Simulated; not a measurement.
Born–Oppenheimer molecular dynamics of FH5N2OSi (10 atoms, charge 0, multiplicity 1). It starts from a relaxed structure.

Theory: RKS revPBE-D4/6-31G.

```yaml
ensemble: NVT, Langevin thermostat
time_step: 0.5 fs
steps_asked: 100
set_temperature: 300 K
friction: 0.01 /fs
seed: 260665
```

First frame:

```xyz
10
Properties=species:S:1:pos:R:3
Si -0.067 -0.090 -0.123
F 0.058 -0.313 1.576
O 1.573 0.065 -0.659
H 2.278 -0.449 -0.210
N -0.782 1.369 -0.725
H -1.786 1.500 -0.774
H -0.219 2.182 -0.949
N -1.064 -1.442 -0.595
H -1.204 -2.252 0.001
H -1.446 -1.523 -1.531
```

Task: What does the run give?

Result: The run went to its last step.

```yaml
steps_done: 100
time_covered: 50 fs
mean_temperature_over_the_second_half: 180 K
spread_of_the_potential_energy_over_the_second_half: 3.4 meV per atom
mean_potential_energy_of_the_second_half_above_the_start: 23.7 meV per atom
```

The mean temperature of the second half is 40 % below the set value. A run of 0.05 ps of so small a system gives no equilibrium averages. Limits of this set-up: no polarisation functions.

Task: What happens to the structure?

Result: The same pairs are bonded in the first frame and the last. Pairs count as bonded within 1.25 times the sum of covalent radii (0.12 Å more for H–H). Another seed would give other details.

Task: How do temperature and energy run in time?

Result: 
| time (fs) | T (K) | potential energy less start (eV) |
| --- | --- | --- |
| 0 | 270 | 0.000 |
| 4 | 222 | 0.099 |
| 8 | 179 | 0.190 |
| 12 | 166 | 0.190 |
| 16 | 172 | 0.206 |
| 20 | 186 | 0.182 |
| 24 | 167 | 0.229 |
| 28 | 95 | 0.322 |
| 32 | 139 | 0.271 |
| 36 | 200 | 0.223 |
| 40 | 191 | 0.227 |
| 44 | 206 | 0.204 |
| 48 | 216 | 0.200 |

The run took 4 min on 1 thread of Arm Neoverse V2 (shared host), peak memory 0.11 GiB.
